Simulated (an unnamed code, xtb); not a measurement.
## Ranking isomers of C3H11BNP

5 gas-phase structures of C3H11BNP, from a drawn sample of its isomers (lower ones may exist). Each was relaxed with GFN2-xTB; where two conformers were screened, the lower at r2SCAN-D4/def2-SVP is listed:

A. `CCNB(C)P`, a singlet
B. `CB(P)N(C)C`, a singlet
C. `CCCB(N)P`, a singlet
D. `CC(C)NBP`, a singlet
E. `CC(C)B(N)P`, a singlet

**Question.** Estimate their order in r2SCAN-D4/def2-SVP energy at these geometries, lowest first.

**Answer.** Calculated order at r2SCAN-D4/def2-SVP: C (0.000), E (0.027), A (0.092), D (0.449), B (0.464) eV. Less than 1 kcal/mol parts C and E; D and B, so the order within those pairs means little.

Energies above the lowest of each column, in eV; the last columns are at PBE-D3(BJ)/def2-SVP geometries:

```tsv
structure	GFN2-xTB	HF/STO-3G	r2SCAN-D4/def2-SVP	PBE-D3(BJ)/def2-SVP	CCSD(T)/def2-SVP + ΔMP2/def2-TZVPP
C	0.436	0.071	0.000	0.000	0.000
E	0.452	0.128	0.027	0.030	0.010
A	0.278	0.000	0.092	0.066	0.142
D	0.000	0.221	0.449	0.406	0.445
B	0.318	0.255	0.464	0.428	0.506
```

CCSD(T)/def2-SVP + ΔMP2/def2-TZVPP puts C lowest, with E within 1 kcal/mol; GFN2-xTB picks D, HF/STO-3G picks A. Flexible structures stand in one conformer each, not always the lowest. ΔMP2 is the change of the MP2 energy from the smaller to the larger basis.

Over these structures GFN2-xTB departs from r2SCAN-D4/def2-SVP by 0.311 eV on average once a common shift is removed. The r2SCAN-D4/def2-SVP energy: about 1.9 s on a shared host (unnamed code).

Hardware used for the timed runs behind this: 4 threads of Arm Neoverse V1. The machines were shared with other jobs. The unnamed code was a development build.
